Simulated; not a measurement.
Species: the zinc ion Zn2+. Configuration: [Ne] 3s1.75 3p6 3d10 4s0.25 (fractional occupations, a model configuration).

All-electron calculation, scalar-relativistic Kohn-Sham, LDA (Slater exchange, Perdew-Wang correlation), spin-polarised, spherical densities, finite nucleus; open shells are filled with parallel spins first; Fermi nuclear charge, rms radius 3.9283 fm. Program: a radial shooting solver on a logarithmic mesh with Libxc functionals.

Energy parts (eV):
| part | energy |
|---|---|
| total | -48737.819 |
| kinetic | 49493.731 |
| electron-nucleus | -116891.077 |
| Hartree | 20514.113 |
| exchange-correlation | -1854.586 |

Orbitals (lengths in bohr, moments of r in powers of bohr; <r^-3> diverges for s and p1/2; r(90%) holds 90 % of the orbital's charge):
| orbital | occ. | eigenvalue (eV) | <1/r> | <r> | r(90%) | <r^-3> |
|---|---|---|---|---|---|---|
| 1s up | 1 | -9531.718 | 30.18 | 0.05038 | 0.0900 | - |
| 1s down | 1 | -9531.494 | 30.18 | 0.05038 | 0.0900 | - |
| 2s up | 1 | -1179.523 | 6.575 | 0.2266 | 0.351 | - |
| 2s down | 1 | -1179.332 | 6.574 | 0.2266 | 0.351 | - |
| 2p up | 3 | -1026.918 | 6.458 | 0.1984 | 0.324 | 793.9 |
| 2p down | 3 | -1026.731 | 6.458 | 0.1984 | 0.324 | 793.9 |
| 3s up | 1 | -152.0637 | 2.090 | 0.6816 | 1.02 | - |
| 3s down | 0.75 | -151.6487 | 2.089 | 0.6819 | 1.02 | - |
| 3p up | 3 | -106.6586 | 1.938 | 0.7124 | 1.10 | 103.6 |
| 3p down | 3 | -106.2628 | 1.938 | 0.7127 | 1.10 | 103.5 |
| 3d up | 5 | -33.3506 | 1.550 | 0.8649 | 1.50 | 9.872 |
| 3d down | 5 | -32.9958 | 1.549 | 0.8652 | 1.50 | 9.865 |
| 4s up | 0.25 | -24.1268 | 0.5998 | 2.172 | 3.21 | - |
| 4s down | 0 | -23.7309 | 0.6001 | 2.174 | 3.22 | - |

The highest occupied level is 4s up at -24.127 eV. The electron density at the nucleus is 2.515e+04 e/bohr^3 (large components only). Spin moment in Bohr magnetons: 0.5. Summed over all electrons, <r^2> = 16.09 bohr^2, which gives a Langevin (diamagnetic) susceptibility term of -12.7 x 10^-6 cm^3/mol. The spin density at the nucleus is 45.40 e/bohr^3 (1s 0.27, 2s 0.04, 3s 41.34, 4s 3.75).

Cost: the calculation behind this took 0.21 s of wall time on one thread (processor not recorded).
